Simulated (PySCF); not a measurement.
Excitation energy of Po by level of theory

Po [Xe] 4f14 5d10 6s2 6p4 (3P) → Po [Xe] 4f14 5d10 6s1 6p5 (3P), as a difference of total energies. Calculation: PySCF 2.14, in def2-TZVPPD with the def2 core potential (60 electrons) (7s6p4d2f, 59 functions); scalar relativity through the core potential. Correlated levels: valence: 5s2 5p6 5d10 frozen; valence and next inner shell: nothing frozen outside the core potential. The calculations carry no spin-orbit coupling.

```csv
method,excitation energy (cm⁻¹)
UHF,96125
LDA,92219
PBE,91228
PBE0,92869
r2SCAN,92311
PW91,91365
M06-2X,93110
BP86,91261
B3LYP,92363
MP2 (valence),89984
SCS-MP2 (valence),89054
MP2 (valence and next inner shell),90903
SCS-MP2 (valence and next inner shell),89742
```

Spin-orbit coupling is strong in these open shells (close to jj coupling). The scalar numbers leave it out and a first-order estimate fails, so it can dominate the gap to the real levels.

The upper state lies above the first ionisation limit, where it may autoionise and the basis confines it.
